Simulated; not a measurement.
Species: Rf5+. Configuration: [Rn] 5f13 (the NIST ground configuration). All-electron calculation, scalar-relativistic Kohn-Sham, PBE, spin-polarised, spherical densities, point nucleus; open shells are filled with parallel spins first (spin-orbit coupling, left out, can overturn this in heavy ions). Program: a radial shooting solver on a logarithmic mesh with Libxc functionals.

Normalised radial functions P(r) = r R(r), r in bohr:

r,5d down,6s up
0.0008611,0.0000,0.1015
0.0009944,0.0001,0.1093
0.001148,0.0001,0.1173
0.001326,0.0001,0.1254
0.001544,0.0002,0.1339
0.001783,0.0002,0.1418
0.002059,0.0004,0.1491
0.002378,0.0005,0.1556
0.002747,0.0008,0.1609
0.003172,0.0011,0.1645
0.003664,0.0016,0.1658
0.004231,0.0023,0.1642
0.004886,0.0033,0.1590
0.005643,0.0048,0.1492
0.006517,0.0069,0.1343
0.007526,0.0099,0.1133
0.008692,0.0142,0.0858
0.01004,0.0203,0.0514
0.01159,0.0287,0.0106
0.01339,0.0404,-0.0359
0.01559,0.0575,-0.0887
0.018,0.0794,-0.1391
0.02079,0.1085,-0.1850
0.02401,0.1460,-0.2206
0.02773,0.1934,-0.2389
0.03202,0.2512,-0.2330
0.03698,0.3186,-0.1971
0.04271,0.3931,-0.1285
0.04932,0.4688,-0.0303
0.05696,0.5363,0.0873
0.06579,0.5819,0.2052
0.07598,0.5888,0.2974
0.08774,0.5389,0.3349
0.1013,0.4176,0.2943
0.117,0.2199,0.1682
0.1352,-0.0422,-0.0256
0.1573,-0.3520,-0.2514
0.1817,-0.6193,-0.4138
0.2099,-0.7923,-0.4559
0.2424,-0.8082,-0.3378
0.2799,-0.6310,-0.0742
0.3232,-0.2697,0.2582
0.3733,0.2148,0.5404
0.4311,0.7221,0.6538
0.4979,1.1403,0.5310
0.575,1.3819,0.1882
0.6641,1.4133,-0.2766
0.7669,1.2626,-0.7258
0.8857,1.0007,-1.0395
1.023,0.7082,-1.1573
1.181,0.4478,-1.0873
1.364,0.2517,-0.8878
1.588,0.1194,-0.6221
1.834,0.0509,-0.3879
2.118,0.0185,-0.2106
2.447,0.0056,-0.0985
2.825,0.0014,-0.0389
3.263,0.0003,-0.0127
3.768,0.0000,-0.0033
4.352,0.0000,-0.0007

5d down: eigenvalue -228.31 eV, 2 radial nodes at r = 0.132, 0.351 bohr, <r> = 0.686 bohr, 90 % of the charge inside 0.993 bohr. 6s up: eigenvalue -134.72 eV, 5 radial nodes at r = 0.0120, 0.0513, 0.133, 0.289, 0.611 bohr, <r> = 1.12 bohr, 90 % of the charge inside 1.58 bohr.

Run time: the calculation behind this took 0.5 s (wall time) on one thread (processor not recorded).
